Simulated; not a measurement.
Mulliken charges of CH6AlClSi, SMILES `[CH3][Al]([SiH3])[Cl]` from ωB97M-V/def2-TZVPP (PBE0-D4/def2-TZVP geometry).

```json
{"atom": "C1", "x (Å)": "-0.815", "y (Å)": "1.561", "z (Å)": "-0.814", "charge (e)": "-0.505"}
{"atom": "Al2", "x (Å)": "-0.495", "y (Å)": "-0.327", "z (Å)": "-0.493", "charge (e)": "0.525"}
{"atom": "Si3", "x (Å)": "1.130", "y (Å)": "-1.219", "z (Å)": "1.108", "charge (e)": "-0.077"}
{"atom": "Cl4", "x (Å)": "-1.617", "y (Å)": "-1.736", "z (Å)": "-1.594", "charge (e)": "-0.236"}
{"atom": "H5", "x (Å)": "0.104", "y (Å)": "2.057", "z (Å)": "-1.144", "charge (e)": "0.115"}
{"atom": "H6", "x (Å)": "-1.126", "y (Å)": "2.062", "z (Å)": "0.108", "charge (e)": "0.115"}
{"atom": "H7", "x (Å)": "-1.584", "y (Å)": "1.729", "z (Å)": "-1.571", "charge (e)": "0.124"}
{"atom": "H8", "x (Å)": "1.155", "y (Å)": "-2.706", "z (Å)": "1.141", "charge (e)": "-0.013"}
{"atom": "H9", "x (Å)": "0.827", "y (Å)": "-0.731", "z (Å)": "2.485", "charge (e)": "-0.024"}
{"atom": "H10", "x (Å)": "2.504", "y (Å)": "-0.741", "z (Å)": "0.775", "charge (e)": "-0.024"}
```

Task: By hand: the dipole of these point charges (1 e Å = 4.8032 D).

Result: Σ q r = (0.037, 0.302, 0.036) e Å, of length 0.306 e Å = 1.47 D.

Task: How does the dipole of the full density compare? (Estimate.)

Result: The calculation gave: (0.080, 0.331, 0.078) e Å, 1.68 D; the point charges give 0.88 times that, at 9° from its direction.

Point charges leave out the atoms' own dipoles, such as those of lone pairs, and Mulliken's split depends on the basis, so the close match here is no proof of good charges.

Wall times of runs on this molecule (10 atoms): PBE0-D4/def2-TZVPP single point, 1.9 s; B97M-V/def2-TZVPP single point, 4.4 s; wB97M-V/def2-TZVPP single point, 6.5 s; PBE0-D4/def2-TZVP relaxation, 13 s; PBE0-D4/def2-TZVP vibrational analysis, 76 s. They ran on 2 threads (processor not recorded). The program was a development build.
